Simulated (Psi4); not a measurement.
H6Al2, singlet, at a GFN2-xTB geometry (such geometries of metal compounds can be far from the true shape), atoms displaced at random by about 0.05 Å a coordinate; B3LYP/3-21G in Psi4.

The Psi4 input:
```
memory 2 GB

molecule {
0 1
  Al    1.27061591   -0.06760039    0.09310272
  Al   -1.21349343    0.09994853   -0.14424572
  H     0.08100412    1.16907439   -0.57344871
  H     1.12193811    0.08033901    1.54977685
  H     2.70163572   -0.02582528   -0.69323653
  H     0.07022017   -1.18250764   -0.52437900
  H    -1.27487908   -0.01146287    1.53232759
  H    -2.52788281   -0.05281608   -0.91647424
}

set basis 3-21g
set step_type nr

optimize('b3lyp')
print_variables()
```

Question: Write the output that Psi4 gives for this input, abridged.

Answer: 
```
gradient() will perform analytic gradient computation.

   => Loading Basis Set <=

    Name: 3-21G
    Role: ORBITAL
    Keyword: BASIS

         ---------------------------------------------------------
                                   SCF
               by Justin Turney, Rob Parrish, Andy Simmonett
                          and Daniel G. A. Smith
                              RKS Reference
         ---------------------------------------------------------

  ==> Geometry <==

    Molecular point group: c1
    Full point group: C1

    Geometry (in Angstrom), charge = 0, multiplicity = 1:

       Center              X                  Y                   Z               Mass
    ------------   -----------------  -----------------  -----------------  -----------------
         AL           1.242043438155    -0.081755067574     0.109806926284    26.981538530000
         AL          -1.242065901845     0.085793852426    -0.127541513716    26.981538530000
         H            0.052431648155     1.154919712426    -0.556744503716     1.007825032230
         H            1.093365638155     0.066184332426     1.566481056284     1.007825032230
         H            2.673063248155    -0.039979957574    -0.676532323716     1.007825032230
         H            0.041647698155    -1.196662317574    -0.507674793716     1.007825032230
         H           -1.303451551845    -0.025617547574     1.549031796284     1.007825032230
         H           -2.556455281845    -0.066970757574    -0.899770033716     1.007825032230

  Running in c1 symmetry.

  Rotational constants: A =      1.74215  B =      0.16235  C =      0.15643 [cm^-1]
  Rotational constants: A =  52228.48548  B =   4867.00367  C =   4689.53518 [MHz]
  Nuclear repulsion =   79.489332468118363

  Charge       = 0
  Multiplicity = 1
  Electrons    = 32
  Nalpha       = 16
  Nbeta        = 16

  ==> Algorithm <==

  SCF Algorithm Type is DF.
  DIIS enabled.
  MOM disabled.
  Fractional occupation disabled.
  Guess Type is SAD.
  Energy threshold   = 1.00e-08
  Density threshold  = 1.00e-08
  Integral threshold = 1.00e-12

  ==> Primary Basis <==

  Basis Set: 3-21G
    Blend: 3-21G
    Number of shells: 26
    Number of basis functions: 38
    Number of Cartesian functions: 38
    Spherical Harmonics?: false
    Max angular momentum: 1

  ==> DFT Potential <==

   => LibXC <=

    Version 7.1.2
    S. Lehtola, C. Steigemann, M. J. T. Oliveira, and M. A. L. Marques,  SoftwareX 7, 1–5 (2018) (10.1016/j.softx.2017.11.002)

   => Composite Functional: B3LYP <=

    B3LYP Hyb-GGA Exchange-Correlation Functional

    P. J. Stephens, F. J. Devlin, C. F. Chabalowski, and M. J. Frisch,  J. Phys. Chem. 98, 11623 (1994) (10.1021/j100096a001)

    Deriv               =              1
    GGA                 =           TRUE
    Meta                =          FALSE

    Exchange Hybrid     =           TRUE
    MP2 Hybrid          =          FALSE

   => Exchange Functionals <=

    0.0800   Slater exchange
    0.7200         Becke 88

   => Exact (HF) Exchange <=

    0.2000               HF

   => Correlation Functionals <=

    0.1900   Vosko, Wilk & Nusair (VWN5_RPA)
    0.8100   Lee, Yang & Parr

   => LibXC Density Thresholds  <==

    XC_HYB_GGA_XC_B3LYP:  1.00E-15

   => Molecular Quadrature <=

    Radial Scheme          =       TREUTLER
    Pruning Scheme         =           NONE
    Nuclear Scheme         =       TREUTLER

    Blocking Scheme        =         OCTREE
    BS radius alpha        =              1
    Pruning alpha          =              1
    Radial Points          =             75
    Spherical Points       =            302
    Total Points           =         173169
    Total Blocks           =           1337
    Max Points             =            256
    Max Functions          =             37
    Weights Tolerance      =       1.00E-15

   => Loading Basis Set <=

    Name: (3-21G AUX)
    Role: JKFIT
    Keyword: DF_BASIS_SCF

  ==> Integral Setup <==

  SCF_SUBTYPE=INCORE selected. In-core MEM_DF algorithm will be used.
  Using in-core AOs.

  ==> MemDFJK: Density-Fitted J/K Matrices <==

    J tasked:                   Yes
    K tasked:                   Yes
    wK tasked:                   No
    Algorithm:                 Core
    Schwarz Cutoff:           1E-12
    Mask sparsity (%):       3.0471
    Fitting Condition:        1E-10

   => Auxiliary Basis Set <=

  Basis Set: (3-21G AUX)
    Blend: DEF2-UNIVERSAL-JKFIT
    Number of shells: 112
    Number of basis functions: 430
    Number of Cartesian functions: 430
    Spherical Harmonics?: false
    Max angular momentum: 4

  Minimum eigenvalue in the overlap matrix is 1.0590585344E-02.
  Reciprocal condition number of the overlap matrix is 2.2792472347E-03.
    Using symmetric orthogonalization.

  ==> Pre-Iterations <==

  SCF Guess: Superposition of Atomic Densities via on-the-fly atomic UHF (no occupation information).

   -------------------------
    Irrep   Nso     Nmo
   -------------------------
     A         38      38
   -------------------------
    Total      38      38
   -------------------------

  ==> Iterations <==

                           Total Energy        Delta E     RMS |[F,P]|

   @DF-RKS iter SAD:  -485.20690323522564   -4.85207e+02   0.00000e+00
   @DF-RKS iter   1:  -485.72001380530185   -5.13111e-01   4.07678e-03 ADIIS/DIIS
   @DF-RKS iter   2:  -485.74148210435595   -2.14683e-02   1.15064e-03 ADIIS/DIIS
   @DF-RKS iter   3:  -485.74340811588274   -1.92601e-03   1.96641e-04 ADIIS/DIIS
   @DF-RKS iter   4:  -485.74346946215724   -6.13463e-05   1.88702e-05 DIIS
   @DF-RKS iter   5:  -485.74347002636296   -5.64206e-07   3.60359e-06 DIIS
   @DF-RKS iter   6:  -485.74347004535679   -1.89938e-08   4.18067e-07 DIIS
   @DF-RKS iter   7:  -485.74347004563504   -2.78249e-10   1.17152e-07 DIIS
   @DF-RKS iter   8:  -485.74347004565834   -2.33058e-11   6.46449e-09 DIIS
  Energy and wave function converged.

  ==> Post-Iterations <==

[...]
  @DF-RKS Final Energy:  -485.77309999315457
    Total Energy =                       -485.7730999931545739
  @DF-RKS Final Energy:  -485.77342838384550
    Total Energy =                       -485.7734283838454985
  @DF-RKS Final Energy:  -485.77356593537252
    Total Energy =                       -485.7735659353725168
  @DF-RKS Final Energy:  -485.77363400338265
    Total Energy =                       -485.7736340033826536
  @DF-RKS Final Energy:  -485.77364236433158
    Total Energy =                       -485.7736423643315788
  @DF-RKS Final Energy:  -485.77364594804624
    Total Energy =                       -485.7736459480462372
  @DF-RKS Final Energy:  -485.77364697545312
    Total Energy =                       -485.7736469754531186
[...]
	             B(1,3,2)      98.79536        0.00000        0.01161      98.80697
	             B(1,6,2)      98.79340        0.00000        0.01562      98.80901
	             B(2,1,3)      40.60857       -0.00000       -0.01127      40.59730
	             B(2,1,4)     115.02353        0.00000        0.02000     115.04354
	             B(2,1,5)     115.10441       -0.00000       -0.01229     115.09212
	             B(2,1,6)      40.59782       -0.00000       -0.00242      40.59540
	             B(3,1,4)     108.71293        0.00000        0.02751     108.74043
	             B(3,1,5)     108.79910       -0.00000       -0.01093     108.78817
	             B(3,1,6)      81.20638       -0.00000       -0.01369      81.19269
	             B(3,2,6)      81.20485       -0.00000       -0.01353      81.19132
	             B(3,2,7)     108.77684       -0.00000        0.00827     108.78511
	             B(3,2,8)     108.73859        0.00000        0.01172     108.75031
	             B(4,1,5)     129.87205       -0.00000       -0.00771     129.86434
	             B(4,1,6)     108.77061        0.00000        0.00420     108.77481
	             B(5,1,6)     108.76461       -0.00000       -0.00159     108.76302
	             B(6,2,7)     108.77561        0.00000        0.00578     108.78139
	             B(6,2,8)     108.73781        0.00000        0.01042     108.74822
	             B(7,2,8)     129.88533       -0.00000       -0.01949     129.86585
	           D(1,3,2,6)      -0.01974        0.00000        0.00142      -0.01832
	           D(1,3,2,7)     106.92196       -0.00000        0.00289     106.92485
	           D(1,3,2,8)    -106.92370       -0.00000       -0.00475    -106.92844
	           D(1,6,2,3)       0.01974       -0.00000       -0.00142       0.01832
	           D(1,6,2,7)    -106.92334        0.00000       -0.00565    -106.92899
	           D(1,6,2,8)     106.92457        0.00000        0.00621     106.93078
	           D(2,3,1,4)    -106.92088       -0.00000       -0.00004    -106.92092
	           D(2,3,1,5)     106.94899       -0.00000       -0.00669     106.94230
	           D(2,3,1,6)       0.01974       -0.00000       -0.00142       0.01832
	           D(2,6,1,3)      -0.01974        0.00000        0.00142      -0.01832
	           D(2,6,1,4)     106.85649        0.00000        0.02605     106.88254
	           D(2,6,1,5)    -106.98748        0.00000        0.01711    -106.97037
	           D(3,1,2,6)     179.97002        0.00000        0.00215     179.97218
	           D(3,1,2,7)     -90.01300        0.00000       -0.00393     -90.01693
	           D(3,1,2,8)      89.98267       -0.00000        0.00513      89.98780
	           D(3,2,1,4)      89.97118        0.00000        0.01557      89.98675
	           D(3,2,1,5)     -90.01524        0.00000        0.00850     -90.00674
	           D(3,2,1,6)    -179.97002       -0.00000       -0.00215    -179.97218
	           D(4,1,2,6)     -90.05879        0.00000        0.01772     -90.04107
	           D(4,1,2,7)      -0.04182        0.00000        0.01164      -0.03018
	           D(4,1,2,8)    -180.04615        0.00000        0.02070    -180.02545
	           D(5,1,2,6)      89.95479        0.00000        0.01065      89.96544
	           D(5,1,2,7)    -180.02824        0.00000        0.00457    -180.02366
	           D(5,1,2,8)      -0.03257       -0.00000        0.01363      -0.01894
	           D(6,1,2,7)      90.01697       -0.00000       -0.00608      90.01090
	           D(6,1,2,8)     -89.98736       -0.00000        0.00298     -89.98438
	-------------------------------------------------------------------------------

	                                 ==> Convergence Check <==

	Measures of convergence in internal coordinates in au.

	Criteria marked as inactive (o), active & met (*), and active & unmet ( ).

	----------------------------------------------------------------------------------------------
	   Step    Total Energy     Delta E     Max Force     RMS Force      Max Disp      RMS Disp
	----------------------------------------------------------------------------------------------
	  Convergence Criteria     1.00e-06 *    3.00e-04 *             o    1.20e-03 *             o
	----------------------------------------------------------------------------------------------
	    12    -485.77364698   -1.03e-06      3.22e-05 *    1.25e-05 o    5.02e-04 *    2.19e-04 o  ~
	----------------------------------------------------------------------------------------------

Next Geometry in Ang
	Fragment 1 (Ang)

	   Al   1.3370455175   0.0076573938   0.0691418917
	   Al  -1.3369805136  -0.0075874637  -0.0690515067
	    H  -0.0050442812   1.1470575688  -0.0275383732
	    H   1.9357337850   0.0461460311   1.5446652014
	    H   2.0862706188  -0.0229705998  -1.3362242384
	    H   0.0051702034  -1.1469591132   0.0270731623
	    H  -2.0858749945   0.0224507913   1.3365160844
	    H  -1.9360001297  -0.0454348278  -1.5445071552

    Final optimized geometry and variables:
    Molecular point group: c1
    Full point group: C1

    Geometry (in Angstrom), charge = 0, multiplicity = 1:

    AL           1.336878966832     0.007653551874     0.068991409016
    AL          -1.336891391370    -0.007667511975    -0.068994321722
    H           -0.004864646867     1.147140135995    -0.027494748167
    H            1.935151170798     0.046453966754     1.544659846205
    H            2.086307285760    -0.023061427048    -1.336269842917
    H            0.004919588817    -1.147207775136     0.026895256387
    H           -2.085495278712     0.022351246821     1.336737943640
    H           -1.935685489495    -0.045302406901    -1.544450476063

  Variable Map:
  ----------------------------------------------------------------------------
[...]
  Array Variable Map:
  ----------------------------------------------------------------------------
[...]
Optimizer: Optimization complete!
```
